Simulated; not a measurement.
Fm, configuration [Rn] 5f12 7s2.

Method: scalar-relativistic Kohn-Sham, PBE, spin-polarised, spherical densities, point nucleus; open shells are filled with parallel spins first (spin-orbit coupling, left out, can overturn this in heavy ions); computed with a radial shooting solver on a logarithmic mesh with Libxc functionals.

Energy parts (hartree):
part                       energy
total                 -34733.6723
kinetic                42690.1116
electron-nucleus      -89640.4479
Hartree                12767.6258
exchange-correlation    -550.9618

Orbitals (lengths in bohr, moments of r in powers of bohr; <r^-3> diverges for s and p1/2; r(max) is where P^2 peaks):
orbital,occ.,eigenvalue (hartree),<r>,<r^-3>,r(max)
1s down,1,-5254.929,0.01196,-,0.006887
1s up,1,-5254.929,0.01196,-,0.006887
2s up,1,-1015.337,0.05020,-,0.04214
2s down,1,-1015.336,0.05020,-,0.04214
2p up,3,-813.7621,0.04811,68440,0.03708
2p down,3,-813.7617,0.04811,68440,0.03708
3s up,1,-262.9302,0.1299,-,0.1201
3s down,1,-262.9199,0.1299,-,0.1201
3p up,3,-208.1104,0.1364,17170,0.1253
3p down,3,-208.0993,0.1364,17170,0.1253
3d up,5,-167.0629,0.1247,1750,0.1029
3d down,5,-167.0542,0.1247,1750,0.1029
4s up,1,-70.08412,0.2790,-,0.2665
4s down,1,-70.07755,0.2790,-,0.2665
4p up,3,-52.27015,0.3047,4716,0.2895
4p down,3,-52.26480,0.3047,4716,0.2895
4d up,5,-36.63093,0.3149,445.4,0.2919
4d down,5,-36.62490,0.3149,445.3,0.2919
4f up,7,-20.81590,0.3047,102.7,0.2496
4f down,7,-20.80610,0.3047,102.7,0.2497
5s up,1,-16.08226,0.5662,-,0.5424
5s down,1,-16.05182,0.5659,-,0.5421
5p up,3,-10.38483,0.6435,1216,0.6085
5p down,3,-10.34596,0.6431,1219,0.6082
5d up,5,-5.03678,0.7435,96.34,0.6783
5d down,5,-4.99202,0.7431,96.57,0.6778
6s up,1,-2.22560,1.249,-,1.137
6s down,1,-2.18723,1.253,-,1.139
6p up,3,-0.92745,1.606,176.6,1.394
6p down,3,-0.90141,1.616,173.3,1.399
5f up,7,-0.20238,1.117,11.36,0.8248
5f down,5,-0.16057,1.133,11.22,0.8247
7s up,1,-0.15022,3.831,-,3.180
7s down,1,-0.14717,3.870,-,3.212
7p up,0,-0.03075,6.373,6.748,5.042
7p down,0,-0.03026,6.443,6.582,5.094
6d up,0,-0.02030,4.178,2.540,2.404
6d down,0,-0.01612,4.447,2.218,2.502

The highest occupied level is 7s down at -4.005 eV. The density falls to 0.001 e/bohr^3 at r = 5.01 bohr. Summed over all electrons, <r^2> = 87.74 bohr^2, which gives a Langevin (diamagnetic) susceptibility term of -69.5 x 10^-6 cm^3/mol.

Cost: the calculation behind this took 0.42 s of wall time on one thread (processor not recorded).
